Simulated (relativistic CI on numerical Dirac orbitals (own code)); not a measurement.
## Line list: Electric-dipole lines, Lr12+

These numbers are calculated, not measured: Dirac-Coulomb-Breit CI, KLI orbitals optimised for each configuration, QED by a radiative potential, unscaled Slater integrals (own radial code, finite nucleus).

CI space (outside the closed core [Xe] 4f14 5d10 6p6): 5f5 6s2, 5f7, 5f6 6s, 5f4 6s2 7s, 5f4 6s2 7p, 5f6 7s, 5f3 6s2 7s2, 5f5 7s2. Levels of other configurations are missing.

| λ vac (Å) | Lower | Upper | A (s⁻¹) | log gf | S velocity/length |
| --- | --- | --- | --- | --- | --- |
| 319.56 | 5f5 6s2 6F°_5/2 [12] | 5f6 6s 8F_3/2 [200] | 1.12e+00 | -10.16 | 0.40 |
| 324.87 | 5f5 6s2 4F°_3/2 [16] | 5f6 6s 8F_3/2 [200] | 1.47e-01 | -11.03 | 0.73 |
| 325.74 | 5f5 6s2 4P°_5/2 [17] | 5f6 6s 8F_3/2 [200] | 1.54e-01 | -11.01 | 1.26 |
| 331.78 | 5f5 6s2 2P°_1/2 [20] | 5f6 6s 8F_3/2 [200] | 5.06e-02 | -11.48 | 0.49 |
| 335.79 | 5f5 6s2 4F°_3/2 [16] | 5f6 6s 6D_1/2 [199] | 1.44e+00 | -10.31 | 0.51 |
| 345.50 | 5f5 6s2 6P°_3/2 [23] | 5f6 6s 6D_1/2 [199] | 5.10e+00 | -9.74 | 0.81 |
| 345.67 | 5f5 6s2 4G°_5/2 [30] | 5f6 6s 8F_3/2 [200] | 1.06e-01 | -11.12 | 0.36 |
| 355.94 | 5f5 6s2 4G°_5/2 [41] | 5f6 6s 8F_3/2 [200] | 1.02e-01 | -11.11 | 0.23 |
| 363.19 | 5f5 6s2 4P°_3/2 [37] | 5f6 6s 6D_1/2 [199] | 5.18e-01 | -10.69 | 1.63 |
| 365.82 | 5f5 6s2 4G°_5/2 [51] | 5f6 6s 8F_3/2 [200] | 2.69e-01 | -10.67 | 1.33 |
| 366.06 | 5f5 6s2 4D°_3/2 [52] | 5f6 6s 8F_3/2 [200] | 2.53e-01 | -10.69 | 0.92 |
| 368.72 | 5f5 6s2 4G°_5/2 [54] | 5f6 6s 8F_3/2 [200] | 9.91e-03 | -12.09 | 4.08 |
| 371.55 | 5f5 6s2 4P°_1/2 [57] | 5f6 6s 8F_3/2 [200] | 7.29e-02 | -11.22 | 0.81 |
| 374.62 | 5f5 6s2 2P°_3/2 [45] | 5f6 6s 6D_1/2 [199] | 6.92e-02 | -11.54 | 2.77 |
| 379.98 | 5f5 6s2 4D°_3/2 [52] | 5f6 6s 6D_1/2 [199] | 1.18e-01 | -11.29 | 1.06 |
| 383.68 | 5f5 6s2 2F°_5/2 [70] | 5f6 6s 8F_3/2 [200] | 6.88e-02 | -11.22 | 1.10 |
| 385.90 | 5f5 6s2 4P°_1/2 [57] | 5f6 6s 6D_1/2 [199] | 1.46e-01 | -11.19 | 0.39 |
| 388.14 | 5f5 6s2 4P°_1/2 [74] | 5f6 6s 8F_3/2 [200] | 1.15e-01 | -10.98 | 0.69 |
| 419.61 | 5f5 6s2 4F°_3/2 [89] | 5f6 6s 6D_1/2 [199] | 3.01e-01 | -10.80 | 0.34 |
| 426.84 | 5f5 6s2 4D°_5/2 [111] | 5f6 6s 8F_3/2 [200] | 6.95e-02 | -11.12 | 1.57 |
| 432.02 | 5f5 6s2 4F°_5/2 [118] | 5f6 6s 8F_3/2 [200] | 1.41e-02 | -11.80 | 0.49 |
| 439.62 | 5f5 6s2 4F°_3/2 [107] | 5f6 6s 6D_1/2 [199] | 1.64e-01 | -11.02 | 2.58 |
| 443.98 | 5f5 6s2 2P°_1/2 [125] | 5f6 6s 8F_3/2 [200] | 1.65e-03 | -12.71 | 2.37 |
| 456.58 | 5f5 6s2 2D°_3/2 [121] | 5f6 6s 6D_1/2 [199] | 1.68e-01 | -10.98 | 0.31 |
| 456.67 | 5f5 6s2 4D°_3/2 [137] | 5f6 6s 8F_3/2 [200] | 4.44e-02 | -11.26 | 0.37 |
| 463.41 | 5f5 6s2 2F°_5/2 [142] | 5f6 6s 8F_3/2 [200] | 3.56e-02 | -11.34 | 0.49 |
| 464.62 | 5f5 6s2 2P°_1/2 [125] | 5f6 6s 6D_1/2 [199] | 3.00e-01 | -10.71 | 0.24 |
| 470.55 | 5f5 6s2 4D°_1/2 [146] | 5f6 6s 8F_3/2 [200] | 2.02e-03 | -12.57 | 0.77 |
| 478.53 | 5f5 6s2 4D°_3/2 [137] | 5f6 6s 6D_1/2 [199] | 8.30e-01 | -10.24 | 0.80 |
| 479.57 | 5f5 6s2 4G°_5/2 [152] | 5f6 6s 8F_3/2 [200] | 6.50e-02 | -11.05 | 0.62 |
| 489.21 | 5f5 6s2 4D°_3/2 [144] | 5f6 6s 6D_1/2 [199] | 6.33e-02 | -11.34 | 1.70 |
| 493.80 | 5f5 6s2 4D°_1/2 [146] | 5f6 6s 6D_1/2 [199] | 1.65e-01 | -10.92 | 1.11 |
| 514.30 | 5f5 6s2 4G°_5/2 [163] | 5f6 6s 8F_3/2 [200] | 1.04e-02 | -11.78 | 1.35 |
| 532.09 | 5f5 6s2 4F°_3/2 [161] | 5f6 6s 6D_1/2 [199] | 1.35e-02 | -11.94 | 0.26 |
| 544.02 | 5f5 6s2 2P°_3/2 [165] | 5f6 6s 6D_1/2 [199] | 3.46e-02 | -11.51 | 0.83 |
| 547.84 | 5f5 6s2 2P°_1/2 [176] | 5f6 6s 8F_3/2 [200] | 2.84e-03 | -12.29 | 0.34 |
| 567.79 | 5f5 6s2 2F°_5/2 [182] | 5f6 6s 8F_3/2 [200] | 5.57e-03 | -11.97 | 0.43 |
| 576.75 | 5f5 6s2 2P°_3/2 [175] | 5f6 6s 6D_1/2 [199] | 7.44e-03 | -12.13 | 3.86 |
| 579.61 | 5f5 6s2 2P°_1/2 [176] | 5f6 6s 6D_1/2 [199] | 2.60e-01 | -10.58 | 0.21 |
| 617.22 | 5f5 6s2 2D°_3/2 [183] | 5f6 6s 6D_1/2 [199] | 4.75e-03 | -12.27 | 1.53 |
| 620.75 | 5f5 6s2 2F°_5/2 [186] | 5f6 6s 8F_3/2 [200] | 2.53e-03 | -12.23 | 0.23 |
| 648.94 | 5f5 6s2 2P°_3/2 [190] | 5f6 6s 8F_3/2 [200] | 1.07e-03 | -12.57 | 1.31 |
| 694.00 | 5f5 6s2 2P°_3/2 [190] | 5f6 6s 6D_1/2 [199] | 5.90e-02 | -11.07 | 1.76 |
| 715.70 | 5f5 6s2 2P°_1/2 [192] | 5f6 6s 6D_1/2 [199] | 3.02e-02 | -11.33 | 0.31 |
| 804.18 | 5f5 6s2 2D°_3/2 [195] | 5f6 6s 8F_3/2 [200] | 2.11e-03 | -12.09 | 0.84 |

Terms are leading LS components. Brackets give the number of a level in order of energy, since labels repeat. The list gives strong lines, with weight on those to low levels, among the lowest 200 of 2735 levels, so that lines to higher ones, which can be the strongest, are missing. Levels whose partners in the same complex of configurations lie outside the list can be far off, and so can their lines. Rates are taken at the computed energies, electric ones in the length gauge. A velocity-to-length ratio far from 1 marks an uncertain rate.

At this charge energies of transitions that change n are usually good to better than 1 %, and those within a shell (Δn = 0) to a few per cent. Terms inside the open d or f shell come out 10 to 20 % too wide with unscaled integrals. Levels and lines within the n = 5 or 6 shells can be off by up to 10 % or somewhat more, and those that change n by about 2 %, since core polarisation is missing.

LS names give the leading component of a level, which can be under half, so a name can repeat, a term be missing and a line seem to break the LS rules.

Time and hardware: the calculation behind this took 1.4 s (wall time) on one thread (processor not recorded).
